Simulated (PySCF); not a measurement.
## At²⁺: excitation energy

At²⁺ [Xe] 4f14 5d10 6s2 6p3 (4S) → At²⁺ [Xe] 4f14 5d10 6s2 6p2 7s1 (4P), as a difference of total energies. Computed with PySCF 2.14 in aug-cc-pVQZ-PP with ECP60MDF (7s7p5d3f2g, 92 functions), with scalar relativity through the core potential. Correlated levels: valence: 5s2 5p6 5d10 frozen. The calculations carry no spin-orbit coupling.

```tsv
method	excitation energy (eV)
UHF	13.548
MP2 (valence)	13.556
SCS-MP2 (valence)	13.570
CCSD (valence)	13.578
CCSD(T) (valence)	13.553
```

Spin-orbit coupling is strong in these open shells (close to jj coupling). The scalar numbers leave it out and a first-order estimate fails, so it can dominate the gap to the real levels.

The promoted electron is Rydberg-like, and one or two diffuse shells describe it only roughly, which tends to raise the upper state.

The coupled-cluster amplitudes are large for the upper state (T1 above 0.03 or a double amplitude above 0.15), so a single reference is strained.
